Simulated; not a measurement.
Reactions of H7NSi2, SMILES `[SiH3]N[SiH3]`.

Calculated with an electronic-structure code (gas phase, PBE0-D4/def2-TZVP geometries, no zero-point term in ΔE). CBS: MP2 limit from def2 TZ/QZ plus the TZ coupled-cluster correction, frozen cores. This one scheme is used for every species. Functionals use def2-TZVPP. def2 core potentials past Kr. For Cd, Ge, Se outer-core shells are correlated without core-valence functions, which leaves a few kJ/mol of doubt a bond. Scalar relativity is left out up to krypton. Each species was taken in one conformer, which may not be the lowest.

```tsv
reaction	PBE-D4 (eV)
`[SiH3]N[SiH3]` + `[NH2][Cd][OH]` → `[NH2][Cd][O][SiH3]` + `N[SiH3]`	-0.47
`[SiH3]N[SiH3]` + `CC1=NCO1` → `[SiH3]C1=NCO1` + `CN[SiH3]`	1.32
`[SiH3]N[SiH3]` + `C[SiH2][AlH][OH]` → `[OH][AlH][SiH3]` + `C[SiH2]N[SiH3]`	-0.12
`[SiH3]N[SiH3]` + `CO[SiH2]S` → `CO[SiH2]S[SiH3]` + `N[SiH3]`	-0.25
`[SiH3]N[SiH3]` + `N=C([SeH])[SiH2]Cl` → `N=C([SiH3])[SeH]` + `[SiH3]N[SiH2]Cl`	-0.12
`[SiH3]N[SiH3]` + `[BH2][AlH][CH2]OC` → `CO[CH2][AlH][SiH3]` + `BN[SiH3]`	-1.27
`[SiH3]N[SiH3]` + `CC#C[S][GeH3]` → `CC#CS[SiH3]` + `[SiH3][NH][GeH3]`	0.37
`[SiH3]N[SiH3]` + `CNCF` → `CN([SiH3])CF` + `N[SiH3]`	0.14
```

Give the CCSD(T)/CBS values in the same order. (Best estimate.)

The calculation gave: -0.55, 1.44, -0.12, -0.15, -0.13, -1.31, 0.37, 0.15 eV.

Largest T1 diagnostic: 0.016, for `[NH2][Cd][OH]`.

Wall-clock times of runs on species here (6 to 14 atoms): PBE-D4/def2-TZVPP single point (23 runs), 0.65 to 4.6 s each on 2 to 4 threads; PBE0-D4/def2-TZVP vibrational analysis (16 runs), 15 s to 3.7 min each on 2 to 4 threads, plus one NVIDIA H100 GPU for one of the runs. They ran on various AMD EPYC, Arm Neoverse and Intel Xeon processors (where recorded). Some hosts and some GPUs were shared, so the times are rough. The program was a development build.
